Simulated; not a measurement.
Zn X, 21 electrons, occupied as [Ar] 3d3.

Calculated with a radial shooting solver on a logarithmic mesh with Libxc functionals: scalar-relativistic Kohn-Sham, PW91, spin-polarised, spherical densities, finite nucleus; open shells are filled with parallel spins first; Fermi nuclear charge, rms radius 3.9283 fm.

Energy parts (Ry):
part                       energy
total                 -3531.29998
kinetic                3589.35472
electron-nucleus      -8142.10529
Hartree                1150.42947
exchange-correlation   -128.97888

Orbitals (lengths in bohr, moments of r in powers of bohr; r(90%) holds 90 % of the orbital's charge):
orbital  occ.  eigenvalue (Ry)       <r^4>   <1/r>  r(90%)     <r^2>
1s up       1        -717.5831  0.00002985   30.22  0.0899  0.003406
1s down     1        -717.5827  0.00002985   30.22  0.0899  0.003406
2s up       1        -102.9731    0.006282   6.588   0.350   0.06025
2s down     1        -102.7265    0.006239   6.599   0.349   0.06005
2p up       3        -91.60768    0.004655   6.461   0.324   0.04813
2p down     3        -91.42200    0.004612   6.471   0.323   0.04792
3s up       1        -25.36716      0.3178   2.264   0.930    0.4558
3s down     1        -24.96059      0.3240   2.251   0.935    0.4598
3p up       3        -21.87418      0.3560   2.154   0.959    0.4716
3p down     3        -21.46949      0.3654   2.139   0.965    0.4771
3d up       3        -16.30378      0.3944   1.960   0.986    0.4624
3d down     0        -15.87169      0.4155   1.945   0.999    0.4731
4s up       0        -10.16535       6.852  0.9850    1.99     2.216
4s down     0        -10.02252       6.964  0.9805    2.00     2.233
4p up       0         -9.03295       8.498  0.9294    2.10     2.453
4p down     0         -8.89163       8.682  0.9259    2.12     2.476

The highest occupied level is 3d up at -221.82 eV. The spin density at the nucleus is -1.408 e/bohr^3 (1s -0.094, 2s -4.031, 3s 2.717). The density falls to 0.001 e/bohr^3 at r = 1.81 bohr. Summed over all electrons, <r^2> = 5.564 bohr^2, which gives a Langevin (diamagnetic) susceptibility term of -4.41 x 10^-6 cm^3/mol. For comparison, the ionisation energy in NIST's Atomic Spectra Database is 238 eV (theoretical). In exact Kohn-Sham theory the highest level is minus the ionisation energy, but local and semilocal functionals leave it too shallow, through self-interaction and a potential that decays too fast; potentials with the right tail come closer. The electron density at the nucleus is 2.538e+04 e/bohr^3 (large components only).

The calculation behind this took 0.15 s of wall time on one thread (processor not recorded).
